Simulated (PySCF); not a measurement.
Cost against size for one kind of job: PySCF, GIAO PBE0/pcSseg-1 NMR shielding, non-relativistic, gas phase; work: shieldings, ring-centre shieldings, charges and field gradients. Hardware: one thread of an Arm Neoverse V2, no GPU (shared host). Times come from a shared host and carry two figures at best.

| species (SMILES) | atoms | electrons | basis functions | SCF cycles | wall time |
| --- | --- | --- | --- | --- | --- |
| C[C@@H]1C[C@H]2C[C@@]2(Cl)C1 | 19 | 70 | 198 | 13 | 30 s |
| Cl[C@@H]1C[C@H]2CCC[C@H]21 | 19 | 70 | 198 | 13 | 29 s |
| C[C@@H]1C[C@@]12CC[C@H]2Cl | 19 | 70 | 198 | 13 | 34 s |
| CCC1=CC[C@H](Cl)CO1 | 20 | 78 | 215 | 14 | 40 s |
| CC1(C(=O)Cl)CCCC1 | 20 | 78 | 215 | 14 | 42 s |
| CC(C)n1ncc(Br)n1 | 17 | 94 | 217 | 13 | 42 s |
| CCCn1ncc(Br)n1 | 17 | 94 | 217 | 13 | 34 s |
| C=Cc1c[n+](C)nn1C=C | 20 | 72 | 220 | 14 | ? |
| CP(C1CC1)[As](C)C | 22 | 98 | 237 | 12 | 46 s |

Estimate the withheld figures.

`C=Cc1c[n+](C)nn1C=C`: 36 s.
